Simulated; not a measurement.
Isolated molecules relaxed with PBE0-D4/def2-TZVP; ΔE leaves out vibrations. CCSD(T)/CBS adds triple-zeta CCSD(T) − MP2 to the extrapolated MP2 energy (def2 sets, frozen cores). This one scheme is used for every species. DFT in def2-TZVPP. Each species was taken in one conformer, which may not be the lowest.

Reaction (formal hydrolysis of a B–Si bond): `CB(F)[SiH2]F` + H₂O → `CB(O)F` + `F[SiH3]`

`CB(F)[SiH2]F`:

```xyz
10

C     1.018   -0.697   -1.004
B     0.661    0.244    0.181
F     1.630    0.897    0.820
Si   -1.234    0.565    0.869
F    -2.274   -0.295   -0.009
H     2.079   -0.694   -1.260
H     0.714   -1.722   -0.757
H     0.428   -0.437   -1.890
H    -1.391    0.144    2.289
H    -1.631    1.995    0.760
```

H₂O:

Cartesian coordinates in Å:
```
O 0.303 0.243 0.023
H -0.559 0.418 -0.361
H 0.256 -0.661 0.339
```

`CB(O)F`:

Z-matrix (Å, degrees):
```
C
B 1 1.558
H 1 1.094 2 110.3
H 1 1.090 2 112.6 3 121.6
H 1 1.094 2 110.2 3 -116.8
O 2 1.353 1 122.1 3 -121.7
F 2 1.343 1 119.9 3 58.3
H 6 0.962 2 112.8 1 -180.0
```

`F[SiH3]`:

Cartesian coordinates in Å:
```
F 0.174 0.820 1.315
Si -0.005 -0.021 -0.034
H 1.235 -0.800 -0.265
H -0.238 0.928 -1.147
H -1.166 -0.926 0.131
```

```
    level  ΔE (eV)
r2SCAN-D4    -1.86
   r2SCAN    -1.87
```

(1) What does CCSD(T)/CBS give? (An estimate is asked.)

Largest T1 diagnostic among the species: 0.013.

Results:

(1) Computed: -1.82 eV. The listed levels differ from it by -0.04, -0.05 eV.

From PBE to PBE0 (25 % exact exchange), in def2-TZVPP and without D4, ΔE moves by −0.07 eV. The D4 term adds +0.05 eV with B3LYP and +0.03 eV with PBE0; it sums over pairs of atoms, weighted by their polarisabilities, and B3LYP, whose exchange is more repulsive, gets the larger term.

B3LYP here is the variant with VWN-RPA as its local correlation; programs differ in this.

CCSD(T)/CBS has its own doubt, a few kJ/mol and more with outer-core shells, so smaller differences from it don't rank the levels.

Wall times of runs on species here (3 to 10 atoms): PBE0-D4/def2-TZVPP single point (4 runs), 0.2 to 3.5 s each on 2 to 4 threads; r2SCAN-D4/def2-TZVPP single point (4 runs), 0.45 to 6 s each on 2 to 4 threads; PBE0-D4/def2-TZVP vibrational analysis (3 runs), 0.8 s to 2.2 min each on 2 threads; PBE0-D4/def2-TZVP relaxation (4 runs), 0.8 to 74 s each on 2 to 4 threads; CCSD(T)/def2-TZVPP single point (4 runs), 0.3 to 81 s each on 2 to 4 threads. The processor was Intel Xeon Platinum 8488C (where recorded). Some hosts were shared, and the program was a development build.
